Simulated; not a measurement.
Consider the ligand exchange at a B–N bond: `BNCCN` + `[OH][AlH][OH]` → `B[O][AlH][OH]` + `NCCN`.

Gas-phase electronic energies from the program, PBE0-D4/def2-TZVP geometries. CCSD(T)/CBS adds triple-zeta CCSD(T) − MP2 to the extrapolated MP2 energy (def2 sets, frozen cores). This one scheme is used for every species. Functionals use def2-TZVPP. B3LYP here is the variant with VWN-RPA as its local correlation; programs differ in this. One conformer a species, not always the lowest.

`BNCCN`:

Cartesian coordinates in Å:
```
B 2.008 0.387 -1.265
N 0.933 0.505 -0.406
C 0.385 -0.514 0.456
C -1.124 -0.605 0.309
N -1.726 0.679 0.641
H 2.326 1.331 -1.929
H 2.595 -0.658 -1.325
H 0.400 1.362 -0.350
H 0.624 -0.296 1.507
H 0.850 -1.471 0.211
H -1.360 -0.830 -0.735
H -1.494 -1.443 0.917
H -1.731 0.825 1.643
H -2.685 0.728 0.326
```

`[OH][AlH][OH]`:

```xyz
6

O    -0.636   -1.050   -0.878
Al    0.376    0.215   -0.389
O     0.364    0.895    1.159
H    -1.292   -1.492   -0.344
H     1.386    0.793   -1.436
H    -0.197    0.640    1.888
```

`B[O][AlH][OH]`:

```xyz
8

B    -1.101    1.164    0.854
O    -0.317    0.189    0.395
Al    0.670   -1.058   -0.158
O     1.418   -0.951   -1.664
H    -0.621    2.059    1.502
H    -2.281    1.142    0.613
H     0.896   -2.326    0.727
H     1.337   -0.217   -2.270
```

`NCCN`:

Z-matrix (Å, degrees):
```
C
C 1 1.521
N 1 1.455 2 110.8
H 1 1.104 2 108.9 3 125.5
H 1 1.095 2 108.6 3 -118.7
N 2 1.452 1 115.9 3 -60.1
H 2 1.095 1 108.8 3 177.5
H 2 1.094 1 108.6 3 61.3
H 3 1.013 1 110.3 2 71.9
H 3 1.012 1 110.8 2 -170.3
H 6 1.013 2 111.4 1 -54.7
H 6 1.012 2 110.9 1 65.6
```

```tsv
level	ΔE (kJ/mol)	difference from CCSD(T)/CBS
PBE-D4	27.4	6.3
r2SCAN-D4	21.0	-0.1
PBE0-D4	23.6	2.5
B3LYP-D4	18.8	-2.3
ωB97X-V	18.9	-2.2
ωB97M-V	20.9	-0.2
B2PLYP	18.6	-2.5
PBE	26.1	5.0
r2SCAN	20.5	-0.6
PBE0	22.4	1.3
B3LYP	16.7	-4.4
HF/def2-TZVPP	-1.2	-22.3
MP2/def2-TZVPP	23.8	2.7
SCS-MP2/def2-TZVPP	19.0	-2.1
CCSD/def2-TZVPP	17.8	-3.3
CCSD(T)/def2-TZVPP	20.8	-0.3
HF/def2-QZVPP	-2.3	-23.4
MP2/def2-QZVPP	23.6	2.5
SCS-MP2/def2-QZVPP	18.9	-2.2
HF/CBS(def2)	-2.4	-23.5
MP2/CBS(def2)	24.1	3.0
CCSD/CBS(def2)	18.0	-3.1
CCSD(T)/CBS	21.1	0
```

Largest T1 diagnostic among the species: 0.014.

In def2-TZVPP, CCSD(T) changes the Hartree–Fock value by +22.1 kJ/mol (the triples alone add +3.1 kJ/mol) and MP2 changes it by +25.0 kJ/mol. From PBE to PBE0 (25 % exact exchange), in def2-TZVPP and without D4, ΔE moves by −3.7 kJ/mol.

CCSD(T)/CBS has its own doubt, a few kJ/mol and more with outer-core shells, so smaller differences from it don't rank the levels.

Wall-clock times of runs on species here (6 to 14 atoms): PBE-D4/def2-TZVPP single point (4 runs), 0.45 to 3 s each on 2 to 4 threads; B3LYP-D4/def2-TZVPP single point (4 runs), 0.6 to 6.5 s each on 2 to 4 threads; B97M-V/def2-TZVPP single point (3 runs), 1.1 to 10 s each on 2 to 4 threads; MP2/def2-QZVPP single point (3 runs), 17 to 40 s each on 2 to 4 threads; CCSD(T)/def2-QZVPP single point, 23 s on 4 threads; PBE0-D4/def2-TZVP vibrational analysis (3 runs), 11 s to 2.4 min each on 2 to 4 threads. They ran on various Arm Neoverse and Intel Xeon processors. The hosts were shared, so the times are rough. The program was a development build.
